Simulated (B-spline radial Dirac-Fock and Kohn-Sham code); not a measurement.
## Elastic and transport cross sections of livermorium for positrons

Model: relativistic (Dirac) partial waves in the static field of the Dirac-Fock atom, without polarisation or absorption potentials. Program: a radial B-spline solver. Below a few hundred eV the neglected polarisation potential matters, most of all at small angles. σ_tr1 and σ_tr2 weight the cross section with 1 − P₁ and 1 − P₂ of cos θ; "backward" is the share scattered beyond 90°.

```
energy (eV)  σ (a₀²)  σ_tr1 (a₀²)  σ_tr2 (a₀²)  σ/σ_tr1  backward (%)
        126     25.7         5.26         8.77     4.87           6.1
        184     22.8         4.11         6.95     5.54           5.2
        186     22.7         4.08         6.90     5.56           5.2
        274     20.0         3.13         5.38     6.38           4.4
        546     15.6         1.88         3.34     8.31           3.2
       1710     9.96        0.731         1.37     13.6           1.7
       2920     7.89        0.447        0.864     17.7           1.2
       2940     7.86        0.444        0.858     17.7           1.2
       3100     7.68        0.422        0.818     18.2           1.2
       3970        ?            ?            ?        ?             ?
       4700     6.33        0.278        0.555     22.8          0.89
       9100     4.59        0.135        0.282     33.9          0.53
      11700     4.04        0.102        0.215     39.8          0.44
      15200     3.52       0.0745        0.160     47.3          0.35
      84700     1.37      0.00760       0.0183      180         0.057
     116000     1.16      0.00482       0.0119      241         0.038
```

Question: Fill in the row for 3.97 keV.

Answer: σ = 6.85 a₀², σ_tr1 = 0.330 a₀², σ_tr2 = 0.652 a₀², σ/σ_tr1 = 20.8, backward 1.0 %. The ratio σ/σ_tr1 is roughly the number of elastic collisions that randomise the direction.

Values without a named source are computed, but for edge energies of neutral atoms, which are taken from tables.
